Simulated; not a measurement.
Frontier orbitals of CBCl₂NO (`O=C=NB(Cl)Cl`).

```xyz
6

O     1.527   -1.614    1.492
C     0.982   -0.944    0.721
N     0.483   -0.270   -0.140
B    -0.563    0.585   -0.524
Cl   -1.844    1.005    0.591
Cl   -0.586    1.238   -2.140
```

Total charge 0; spin multiplicity 1. The structure was optimised at the PBE0-D4/def2-TZVP level. It is one conformer, not always the lowest. Basis def2-TZVPP.

Orbital energies of one run (eV). Highest occupied ones, from the top: -7.57, -8.12, -8.22, -8.29, -8.61, -9.79, -10.86, -12.04, -12.22, -12.24, -12.98, -16.17, -20.88, -21.72. Empty: -2.63, -0.80, 0.00, 0.89, 0.92, 1.55.

Problem. Which functional gave them?
A. PBE0
B. r2SCAN
C. CAM-B3LYP
D. revPBE

Solution. D. HOMO energies: revPBE -7.57, CAM-B3LYP -10.45, r2SCAN -7.99, PBE0 -9.08 eV.

Wall times of runs on this molecule (6 atoms): PBE0-D4/def2-TZVPP single point, 1.9 s; PBE0-D4/def2-TZVP vibrational analysis, 69 s. They ran on 4 threads of Arm Neoverse V2. The hosts were shared, so the times are rough. The program was a development build.
